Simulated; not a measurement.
`[NH2][Ga]([Cl])[Br]` + `C[AsH][SiH3]` → `C[As]([SiH3])[Ga]([NH2])[Br]` + HCl at 700 K and 1 bar (ligand exchange at a Ga–Cl bond).

Program: an electronic-structure code. Geometries: PBE0-D4/def2-TZVP. ΔE: electronic, gas phase. CCSD(T)/CBS is the MP2 limit (def2-TZVPP, def2-QZVPP) plus CCSD(T) − MP2 in def2-TZVPP, frozen cores. This one scheme is used for every species. For As, Br, Ga outer-core shells are correlated without core-valence functions, which leaves a few kJ/mol of doubt a bond. Scalar relativity is left out up to krypton. Each species was taken in one conformer, which may not be the lowest.

| species | CCSD(T)/CBS energy (Eh) | H − E (kJ/mol) | S (J/(mol·K)) |
| --- | --- | --- | --- |
| `[NH2][Ga]([Cl])[Br]` | -5013.08446 | 133.0 | 451.9 |
| `C[AsH][SiH3]` | -2566.34647 | 255.4 | 440.3 |
| `C[As]([SiH3])[Ga]([NH2])[Br]` | -7119.03713 | 355.2 | 670.5 |
| HCl | -460.38127 | 38.4 | 211.8 |

H − E and S are ideal-gas, rigid-rotor, harmonic terms from PBE0-D4/def2-TZVP, for one conformer and one mirror image of each species. 1 Eh = 2625.50 kJ/mol, R = 8.31446 J/(mol·K).

Problem. By hand: ΔE, ΔH, ΔS and ΔG.

Solution. ΔE = (-7119.03713) + (-460.38127) − (-5013.08446) − (-2566.34647) = 0.01253 Eh = 32.9 kJ/mol. Δ(H − E) = 355.2 + 38.4 − 133.0 − 255.4 = 5.2, so ΔH = 38.1 kJ/mol. ΔS = 670.5 + 211.8 − 451.9 − 440.3 = -9.9 J/(mol·K). ΔG = 38.1 − 700 × (-9.9)/1000 = 45.0 kJ/mol.

Problem. By hand: the equilibrium constant, and the temperature at which ΔG would vanish if ΔH and ΔS stayed fixed.

Solution. log₁₀ K = −ΔG/(RT ln 10) = -3.4. ΔH and −TΔS have one sign here, so there is no such temperature.

The number of gas molecules stays the same, so ΔS is small and ΔH decides. A doubt of 5 kJ/mol in ΔE shifts log₁₀ K by 0.4 here. Other conformers and mirror images would add mixing entropy, several J/(mol·K) or more a flexible species. Modes under 60 cm⁻¹, often nearly free rotors, make the harmonic entropy too high. These are equilibria of isolated gas molecules and say nothing of rates. Largest T1 diagnostic: 0.011 (customary marks: 0.02 for closed shells, 0.045 for open ones).

ΔS is within the doubt of such terms, so its sign, and with it that verdict, could turn.

Wall times of runs on species here (2 to 14 atoms): CCSD(T)/def2-QZVPP single point, 0.95 s on 2 threads; MP2/def2-QZVPP single point (3 runs), 12 s each on 2 to 4 threads, plus one NVIDIA H100 GPU for one of the runs; PBE0-D4/def2-TZVP relaxation (4 runs), 0.65 to 57 s each on 2 to 4 threads, plus one NVIDIA H100 GPU for one of the runs; PBE0-D4/def2-TZVP vibrational analysis (4 runs), 1.5 s to 2.4 min each on 2 to 4 threads, plus one NVIDIA H100 GPU for one of the runs. They ran on AMD EPYC 7R13 or Arm Neoverse V2 (where recorded). Some hosts and some GPUs were shared with other jobs. The program was a development build.
